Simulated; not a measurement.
Species: H₃AlBO, SMILES `O[B-][AlH2]` (charge -1, multiplicity 1).

Q: Give a relaxed geometry from B3LYP-D3(BJ)/def2-TZVPD run with an electronic-structure code.

A: One answer among several that fit: the end point of this relaxation (other conformers can exist; outside a Z-matrix the atoms follow the SMILES, hydrogens last).
Cartesian coordinates (Å) in one orientation:
```xyz
6

O     -2.062    -0.362    -0.243
B     -0.714    -0.278    -0.368
Al     1.160     0.252     0.228
H     -2.381     0.041     0.573
H      2.132    -1.014     0.541
H      1.865     1.360    -0.731
```
